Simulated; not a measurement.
An input meant for diborane tri F (B2H3F3) (charge 0, singlet).

```yaml
crystal:
  periodic: [false, false, false]
  atoms:
    - {symbol: B, position_ang: [0.788982, 0.348904, -0.253865]}
    - {symbol: F, position_ang: [1.086156, 1.578317, 0.154420]}
    - {symbol: F, position_ang: [1.645280, -0.329583, -1.016392]}
    - {symbol: H, position_ang: [0.419407, -0.470312, 0.790697]}
    - {symbol: B, position_ang: [-0.795681, -0.357190, 0.254187]}
    - {symbol: F, position_ang: [-1.588041, 0.408046, 1.021439]}
    - {symbol: H, position_ang: [-1.108615, -1.466086, -0.091153]}
    - {symbol: H, position_ang: [-0.447467, 0.287904, -0.859333]}
basis:
  gaussian: {orbitals: "6-31++G**", final_grid: {core_spheres: 1, valence_spheres: 1, degree: 3}}
hamiltonian: {xc: {name: r2SCAN}}
scf: {omitted_lower_state_checks: [starts]}
output: {forces: true}
```

```sh
$ dft run in.yaml --threads 4 --pin off --events-out ev --progress --plain --max-ram 3916MiB
```

It prints (some lines left out):

```
Functional definition: r2SCAN
998 factors; their error is unknown
mean field evaluation 1: about -9548.9343 eV, gradient 4.3e1 eV
mean field evaluation 2: about -9547.2953 eV, gradient 5.8e1 eV
mean field evaluation 4: about -9552.1671 eV, gradient 1.1e0 eV
mean field evaluation 8: about -9529.4475 eV, gradient 4.5e1 eV
mean field evaluation 16: about -9555.4111 eV, gradient 1.5e1 eV
mean field evaluation 32: about -9557.0283 eV, gradient 2.4e0 eV
a density is far from that of the atoms, so the factors are made again for it
1241 factors; integrals over basis functions are off by at most 9.4e-5 eV
mean field -9557.52635798 eV, -351.2326153316 hartree, gradient 2.0e-5 eV, S^2 0.000000; 0 other end points of the search recorded, 0 dependent functions left out
reference -9557.52635880 eV, -351.2326153619 hartree; 20, 20 occupied and 93, 93 virtual orbitals, 1241 factors
Total energy: -9557.52635880 eV, -351.2326153619 hartree
Atom 0 at     0.788982     0.348904    -0.253865 Å, force   -32.833574   172.921986    96.898019 eV/Å
Atom 1 at     1.086156     1.578317     0.154420 Å, force   -23.895753   -36.601992    -4.849994 eV/Å
Atom 2 at     1.645280    -0.329583    -1.016392 Å, force    67.028783  -121.076992   -90.449339 eV/Å
Atom 3 at     0.419407    -0.470312     0.790697 Å, force    -1.735897    -2.625376     3.600141 eV/Å
Atom 4 at    -0.795681    -0.357190     0.254187 Å, force    27.718083   -63.174369   -42.151255 eV/Å
Atom 5 at    -1.588041     0.408046     1.021439 Å, force   -46.031352    25.989305    36.085711 eV/Å
Atom 6 at    -1.108615    -1.466086    -0.091153 Å, force    14.254852    23.742102     2.993713 eV/Å
Atom 7 at    -0.447467     0.287904    -0.859333 Å, force    -4.505142     0.825336    -2.126996 eV/Å
Dipole moment:    -0.377670    -0.239756     0.174004 e Å
Checks for a lower state left out: starts
```

In this input the integration grid is far too coarse. The run converged. The result belongs to that input, not to the species as meant.

The 6-31G sets use Cartesian d functions.

Cost: the calculation behind this (8 atoms in its input) needed 3.2 s (wall time) on 4 threads of Arm Neoverse V1. The host was shared, and the program was a development build.
